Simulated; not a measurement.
Species: In+. Configuration: [Kr] 4d10 5s2. All-electron calculation, Dirac Kohn-Sham, revPBE, spin-unpolarised, spherical densities, finite nucleus; Fermi nuclear charge, rms radius 4.6156 fm. Program: a radial shooting solver on a logarithmic mesh with Libxc functionals.

X-ray form factor f0, the Fourier transform of the density (f0(0) = 48):

| sin(theta)/lambda (1/angstrom) | f0 (electrons) |
|---|---|
| 0.05 | 47.273 |
| 0.1 | 45.320 |
| 0.15 | 42.644 |
| 0.2 | 39.709 |
| 0.25 | 36.796 |
| 0.3 | 34.044 |
| 0.4 | 29.234 |
| 0.5 | 25.441 |
| 0.6 | 22.576 |
| 0.8 | 18.737 |
| 1 | 16.036 |
| 1.25 | 13.089 |
| 1.5 | 10.517 |
| 2 | 7.120 |

The calculation behind this needed 0.14 s (wall time) on one thread (processor not recorded).
